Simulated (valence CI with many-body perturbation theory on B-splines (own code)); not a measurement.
Results of a calculation; reference values are marked as such.
**Mt LXXVIII: what each term of the Hamiltonian does**

Method: relativistic CI+MBPT: four valence electrons over a frozen Dirac-Fock core [Ar] 3d10, a basis of 11 s, 11 p, 9 d, 7 f, 5 g, 2 h, 1 i functions for each j, with the one-electron correlation potential Σ1, the two-electron term Σ2, the three-electron term Σ3, Breit, model QED; selected CI, second order for the rest (own B-spline code, finite nucleus).

The last digits are not significant, and no measured levels were compared; by estimate large intervals hold to a few tenths of a per cent, small ones and those within an open d or f shell to about a per cent.

Each rung adds one term. CI alone is the Dirac-Coulomb CI over the frozen core; QED comes last and gives the full result, which names the levels. Energies are above (4s^2 4p1/2^2) J=0 on the same rung, in eV.

Levels are named by their leading jj configuration (3d3/2^4 stands for four electrons in 3d with j = 3/2), which in mixed levels can hold well under half, so a name can repeat and another be missing. Letters in brackets count levels of one name in rising energy.

```tsv
Level	CI alone	Σ1	Σ2	Σ3	Breit	QED	Full
(4s^2 4p1/2 4p3/2) J=1	812.2	+0.84	+0.61	+0.03	-8.87	+0.05	804.9
(4s^2 4p1/2 4p3/2) J=2	819.3	+0.84	+0.54	+0.02	-9.07	+0.04	811.6
(4s 4p1/2^2 4p3/2) J=2	1014.4	+0.54	+0.54	+0.07	-3.50	-5.42	1006.6
(4s 4p1/2^2 4p3/2) J=1	1038.7	+0.54	-0.16	+0.04	-3.63	-5.23	1030.3
(4s^2 4p1/2 4d3/2) J=2	1098.1	+0.36	+0.37	+0.05	-9.39	-1.75	1087.8
(4s^2 4p1/2 4d3/2) J=1	1133.5	+0.38	-1.07	-0.01	-8.95	-1.94	1121.9
(4s^2 4p1/2 4d5/2) J=2	1267.0	+0.66	-0.43	+0.03	-11.41	-1.45	1254.4
(4s^2 4p1/2 4d5/2) J=3	1269.6	+0.66	-0.28	+0.01	-11.76	-1.43	1256.8
(4s 4p1/2^2 4d3/2) J=1	1302.0	+0.07	+0.20	+0.07	-3.47	-7.22	1291.7
(4s 4p1/2^2 4d3/2) J=2	1309.7	+0.07	+0.15	+0.05	-3.69	-7.21	1299.1
(4s 4p1/2^2 4d5/2) J=3	1466.8	+0.37	-0.34	+0.07	-6.19	-6.85	1453.9
(4s 4p1/2^2 4d5/2) J=2	1480.8	+0.36	-0.56	+0.02	-5.89	-6.90	1467.8
(4s^2 4p1/2 4f5/2) J=3	1566.4	+0.54	-0.32	-0.10	-12.81	-1.83	1551.8
(4s^2 4p1/2 4f5/2) J=2	1577.5	+0.55	-0.36	-0.14	-12.47	-1.84	1563.2
(4s^2 4p1/2 4f7/2) J=3	1622.3	+0.76	-0.43	-0.14	-13.87	-1.72	1606.9
(4s^2 4p1/2 4f7/2) J=4	1623.4	+0.76	-0.25	-0.15	-14.39	-1.66	1607.7
(4s^2 4p3/2^2) J=2	1638.0	+1.67	+1.07	+0.02	-17.63	+0.05	1623.2
(4s^2 4p3/2^2) J=0	1653.0	+1.68	+0.94	0.00	-17.41	+0.06	1638.2
(4s 4p1/2^2 4f5/2) J=2	1770.9	+0.25	-0.53	-0.09	-6.88	-7.30	1756.4
(4s 4p1/2^2 4f5/2) J=3	1774.0	+0.26	-0.44	-0.10	-7.13	-7.30	1759.3
(4s 4p1/2 4p3/2^2) J=2 [a]	1816.5	+1.38	+1.45	+0.10	-12.24	-5.35	1801.9
(4s 4p1/2^2 4f7/2) J=4	1824.0	+0.47	-0.44	-0.11	-8.66	-7.15	1808.1
(4s 4p1/2^2 4f7/2) J=3	1830.6	+0.49	-0.40	-0.15	-8.56	-7.06	1814.9
(4s 4p1/2 4p3/2^2) J=3	1834.4	+1.35	+1.03	+0.06	-12.50	-5.46	1818.9
(4s 4p1/2 4p3/2^2) J=0	1841.7	+1.37	+1.16	+0.06	-12.18	-5.22	1826.9
(4s 4p1/2 4p3/2^2) J=1 [a]	1857.6	+1.38	+0.43	+0.04	-12.42	-5.25	1841.8
(4s 4p1/2 4p3/2^2) J=2 [b]	1859.0	+1.37	+0.34	+0.04	-12.76	-5.12	1842.9
(4s 4p1/2 4p3/2^2) J=1 [b]	1861.8	+1.39	+0.06	+0.04	-12.24	-5.37	1845.7
(4s^2 4p3/2 4d3/2) J=2	1940.3	+1.22	-0.28	+0.02	-17.71	-2.03	1921.5
(4s^2 4p3/2 4d3/2) J=3	1942.2	+1.21	+0.08	+0.02	-18.30	-1.75	1923.5
(4s^2 4p3/2 4d3/2) J=0	1943.2	+1.22	-0.12	+0.03	-17.55	-1.89	1924.9
```

The middle columns are the shifts that each term adds.

Task: How does the ionisation energy move along the ladder, and which term matters most?

Result: CI alone 7051.2, + Σ1 7053.8, + Σ2 7054.8, + Σ3 7054.6, + Breit 7039.1, + QED 7037.7 eV. The largest step is Breit, -15.5 eV. NIST lists 7030 ± 120 eV (theoretical).

Cost: the calculation behind this took 3.5 min of wall time on one thread of Arm Neoverse V1. The host was shared with other jobs, which can slow a run.
